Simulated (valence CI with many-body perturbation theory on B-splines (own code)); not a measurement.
Results of a calculation; reference values are marked as such.
# Cf XXXIV: what the settings do

Method: relativistic CI+MBPT: five valence electrons over a frozen Dirac-Fock core [Kr] 4d10 4f14, a basis of 6 s, 6 p, 5 d, 3 f, 1 g functions for each j, with the one-electron correlation potential Σ1 (screened to all orders), the two-electron term Σ2, the three-electron term Σ3, Breit, model QED; selected single and double excitations, second order for the rest, scaled by the run's own slope (own B-spline code, finite nucleus).

No measured spectrum was set against this ion. As an estimate, large intervals hold to a few tenths of a per cent, small ones and those within an open d or f shell to about a per cent. The list stops below the first excitations out of the core.

The reference run has the lowest level (5s^2 5p1/2^2 5p3/2) J=3/2 and an ionisation energy of 1115.65 eV. Its largest variational space holds 10000 state functions.

Levels are named by their leading jj configuration (3d3/2^4 stands for four electrons in 3d with j = 3/2), which in mixed levels can hold well under half, so a name can repeat and another be missing.

Changed runs:
A. scale of Σ1 1 → 0.8
B. natural orbitals for correlation on → off
C. size limit of the variational space 10000 → 6000; scale of Σ1 1 → 0
D. correlating orbitals by l 3 3 3 2 1 → 0 0 0 0 0 (bad on purpose)

Excitation energies of the reference run in cm⁻¹, and shifts in cm⁻¹:

```json
{"Level": "(5s^2 5p1/2 5p3/2^2) J=3/2", "Reference": "823654", "A": "-1216", "B": "-200", "C": "-6074", "D": "-591"}
{"Level": "(5s^2 5p1/2 5p3/2^2) J=5/2", "Reference": "853328", "A": "-1219", "B": "-73", "C": "-6086", "D": "-83"}
{"Level": "(5s^2 5p1/2 5p3/2^2) J=1/2", "Reference": "891826", "A": "-1225", "B": "+118", "C": "-6115", "D": "+266"}
{"Level": "(5s^2 5p1/2^2 5d3/2) J=3/2", "Reference": "994162", "A": "-472", "B": "-15", "C": "-2359", "D": "+452"}
{"Level": "(5s^2 5p1/2^2 5d5/2) J=5/2", "Reference": "1182690", "A": "-737", "B": "-18", "C": "-3684", "D": "+556"}
{"Level": "(5s 5p1/2^2 5p3/2^2) J=5/2", "Reference": "1469880", "A": "-1233", "B": "-195", "C": "-6162", "D": "-388"}
{"Level": "(5s 5p1/2^2 5p3/2^2) J=1/2", "Reference": "1551250", "A": "-1258", "B": "+83", "C": "-6289", "D": "+259"}
{"Level": "(5s 5p1/2^2 5p3/2^2) J=3/2", "Reference": "1558950", "A": "-1265", "B": "-32", "C": "-6324", "D": "+118"}
{"Level": "(5s^2 5p3/2^3) J=3/2", "Reference": "1721350", "A": "-2439", "B": "-67", "C": "-12179", "D": "-234"}
{"Level": "Ionisation energy (eV)", "Reference": "1115.65", "A": "-0.46", "B": "-0.06", "C": "-2.30", "D": "-0.17"}
```

Timing: 5 timed runs behind this needed 71 to 99 s of wall time each (median 91 s), on one thread of Arm Neoverse V1. The hosts were shared with other jobs, which can slow a run.
